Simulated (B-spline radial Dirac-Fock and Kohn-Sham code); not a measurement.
**Th⁶⁺: L3-M45M45 lines in intermediate coupling**

System: Th⁶⁺ in the configuration [Xe] 4f14 5d10 6s2 6p4.

Level of theory: Dirac-Fock energy differences between relaxed states, corrected for Breit and QED terms; a B-spline atomic structure program. The two-hole levels come from diagonalising the Coulomb interaction among the jj configurations; intensities are independent-particle Coulomb rates. Kinetic energies are from the vacuum level. Electron correlation is not included. Open outer shells are spectators and are not coupled to the holes.

```csv
kinetic energy (eV),J,leading jj holes (weight),leading LS term (weight),intensity (%)
9108.8,0,M4M4 (1.00),³P0 (0.54),0.5
9138.5,2,M4M4 (1.00),³F2 (0.63),2.7
9286.1,4,M4M5 (1.00),¹G4 (0.84),47.4
9287.3,1,M4M5 (1.00),³P1 (1.00),0.5
9292.9,2,M4M5 (1.00),³P2 (0.51),6.1
9304.9,3,M4M5 (1.00),³F3 (1.00),7.9
9425.5,0,M5M5 (1.00),¹S0 (0.54),1.5
9450.6,2,M5M5 (1.00),¹D2 (0.49),7.9
9461.2,4,M5M5 (1.00),³F4 (0.84),25.5
```

The strongest line, by its leading LS label ¹G4, lies at 9286.1 eV. The mean weight of the leading component is 1.00 in jj and 0.71 in LS coupling, so jj labels describe these levels better.

Run: 81 s of CPU time on 1 thread of Intel(R) Xeon(R) Platinum 8375C CPU @ 2.90GHz (shared host), peak memory 0.62 GiB.

Values without a named source are computed, but for edge energies of neutral atoms, which are taken from tables.
